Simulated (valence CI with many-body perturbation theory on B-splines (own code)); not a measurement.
## Rg105+: calculated level list

Level of theory: valence CI with perturbative core correlation (CI+MBPT): four valence electrons over a frozen Dirac-Fock core [He], radial functions for each j: 11 s, 11 p, 9 d, 7 f, 5 g, 2 h, 1 i, with the one-electron correlation potential Σ1, the two-electron term Σ2, the three-electron term Σ3, Breit, model QED; selected CI, second order for the rest (own B-spline code, finite nucleus).

The last digits are not significant, and no measured levels were compared; by estimate large intervals hold to a few tenths of a per cent, small ones and those within an open d or f shell to about a per cent. Among the levels kept, up to 260 cm⁻¹ of a level comes from second order outside the variational space, and about a tenth of that is noise between levels of different J, which matters for small intervals. The start configuration was taken from a lighter ion of the sequence.

Levels 1 to 39 of 39, with energies above the lowest level, (2s^2 2p1/2^2) J=0. "Leading %" is the weight of the configuration and term that name the level; weights of strongly mixed levels are sums over their largest components and can fall short. In the jj column 3d3/2^4 stands for four electrons in 3d with j = 3/2. Lifetimes count E1, E2, E3, M1 and M2 decay at the calculated energies, and are blank where another channel may lead or the interval is too uncertain; long ones can be off by a factor of two.

| No. | Configuration | Term | J | E (eV) | Leading % | Leading jj | g | Lifetime |
| --- | --- | --- | --- | --- | --- | --- | --- | --- |
| 1 | 2s2 2p2 | 3P | 0 | 0 | 67 | 2s^2 2p1/2^2 (100 %) |  |  |
| 2 | 2s2 2p2 | 3P | 1 | 10665 | 100 | 2s^2 2p1/2 2p3/2 (100 %) | 1.429 | 162 fs |
| 3 | 2s2 2p2 | 1D | 2 | 10674 | 66 | 2s^2 2p1/2 2p3/2 (100 %) | 1.070 | 4.65 ps |
| 4 | 2s 2p3 | 3P° | 2 | 11213 | 50 | 2s 2p1/2^2 2p3/2 (100 %) | 1.410 | 8.52 ps |
| 5 | 2s 2p3 | 1P° | 1 | 11377 | 33 | 2s 2p1/2^2 2p3/2 (100 %) | 1.089 | 895 as |
| 6 | 2s2 2p2 | 3P | 2 | 21465 | 66 | 2s^2 2p3/2^2 (99 %) | 1.247 | 47.4 fs |
| 7 | 2s2 2p2 | 1S | 0 | 21584 | 66 | 2s^2 2p3/2^2 (99 %) |  | 46.0 fs |
| 8 | 2s 2p3 | 5S° | 2 | 21862 | 51 | 2s 2p1/2 2p3/2^2 (100 %) | 1.502 | 3.53 fs |
| 9 | 2s 2p3 | 3D° | 3 | 21898 | 100 | 2s 2p1/2 2p3/2^2 (100 %) | 1.232 | 3.74 fs |
| 10 | 2s 2p3 | 3P° | 0 | 22055 | 100 | 2s 2p1/2 2p3/2^2 (100 %) |  | 1.17 fs |
| 11 | 2s 2p3 | 1D° | 2 | 22088 | 74 | 2s 2p1/2 2p3/2^2 (100 %) | 0.986 | 596 as |
| 12 | 2s 2p3 | 3S° | 1 | 22091 | 52 | 2s 2p1/2 2p3/2^2 (100 %) | 1.267 | 605 as |
| 13 | 2s 2p3 | 3P° | 1 | 22095 | 62 | 2s 2p1/2 2p3/2^2 (100 %) | 1.205 | 1.07 fs |
| 14 | 2p4 | 3P | 2 | 22670 | 66 | 2p1/2^2 2p3/2^2 (99 %) | 1.250 | 608 as |
| 15 | 2p4 | 1S | 0 | 22790 | 66 | 2p1/2^2 2p3/2^2 (99 %) |  | 588 as |
| 16 | 2s2 2p 3s | 3P° | 0 | 29698 | 100 | 2s^2 2p1/2 3s (100 %) |  | 470 as |
| 17 | 2s2 2p 3s | 3P° | 1 | 29699 | 67 | 2s^2 2p1/2 3s (100 %) | 1.237 | 412 as |
| 18 | 2s2 2p 3p | 3D | 1 | 29841 | 74 | 2s^2 2p1/2 3p1/2 (100 %) | 0.569 | 29.1 fs |
| 19 | 2s2 2p 3p | 3P | 0 | 29961 | 66 | 2s^2 2p1/2 3p1/2 (98 %) |  | 13.0 fs |
| 20 | 2s 2p2 3s | 5P | 1 | 30217 | 38 | 2s 2p1/2^2 3s (100 %) | 1.915 | 468 as |
| 21 | 2s 2p2 3s | 3P | 0 | 30307 | 66 | 2s 2p1/2^2 3s (98 %) |  | 494 as |
| 22 | 2s 2p2 3p | 3P° | 1 | 30383 | 33 | 2s 2p1/2^2 3p1/2 (100 %) | 1.247 | 267 as |
| 23 | 2s 2p2 3p | 3P° | 0 | 30392 | 55 | 2s 2p1/2^2 3p1/2 (100 %) |  | 23.8 fs |
| 24 | 2s 2p3 | 3P° | 2 | 32789 | 50 | 2s 2p3/2^3 (100 %) | 1.397 | 1.18 fs |
| 25 | 2s 2p3 | 1P° | 1 | 32953 | 34 | 2s 2p3/2^3 (100 %) | 1.097 | 498 as |
| 26 | 2s2 2p 3p | 3D | 2 | 33041 | 50 | 2s^2 2p1/2 3p3/2 (100 %) | 1.104 | 5.81 fs |
| 27 | 2s2 2p 3p | 3P | 1 | 33045 | 50 | 2s^2 2p1/2 3p3/2 (100 %) | 1.488 | 6.24 fs |
| 28 | 2s2 2p 3d | 3F° | 2 | 33149 | 75 | 2s^2 2p1/2 3d3/2 (100 %) | 0.703 | 673 as |
| 29 | 2s2 2p 3d | 3D° | 1 | 33175 | 50 | 2s^2 2p1/2 3d3/2 (100 %) | 0.820 | 73.3 as |
| 30 | 2p4 | 3P | 1 | 33423 | 100 | 2p1/2 2p3/2^3 (100 %) | 1.429 | 396 as |
| 31 | 2p4 | 1D | 2 | 33432 | 67 | 2p1/2 2p3/2^3 (100 %) | 1.067 | 400 as |
| 32 | 2s 2p2 3p | 3P° | 2 | 33563 | 38 | 2s 2p1/2^2 3p3/2 (100 %) | 1.443 | 5.33 fs |
| 33 | 2s 2p2 3p | 3D° | 1 | 33580 | 28 | 2s 2p1/2^2 3p3/2 (100 %) | 1.148 | 655 as |
| 34 | 2s 2p2 3d | 3D | 1 | 33674 | 49 | 2s 2p1/2^2 3d3/2 (100 %) | 0.480 | 701 as |
| 35 | 2s 2p2 3d | 3D | 2 | 33675 | 30 | 2s 2p1/2^2 3d3/2 (100 %) | 1.045 | 610 as |
| 36 | 2s2 2p 3d | 3F° | 3 | 33810 | 45 | 2s^2 2p1/2 3d5/2 (100 %) | 1.059 | 122 as |
| 37 | 2s2 2p 3d | 3P° | 2 | 33810 | 48 | 2s^2 2p1/2 3d5/2 (100 %) | 1.273 | 122 as |
| 38 | 2s 2p2 3d | 3D | 3 | 34318 | 40 | 2s 2p1/2^2 3d5/2 (100 %) | 1.286 | 123 as |
| 39 | 2s 2p2 3d | 3D | 2 | 34342 | 27 | 2s 2p1/2^2 3d5/2 (100 %) | 1.043 | 120 as |

The ionisation energy to 2s2 2p 2P°_1/2 of the next ion comes out as 51129 eV. All 39 levels together are meant to be complete up to 38566 eV.

Cost: the calculation behind this took 2.5 min of wall time on one thread of Intel Xeon Platinum 8488C (Sapphire Rapids). The host was shared with other jobs.
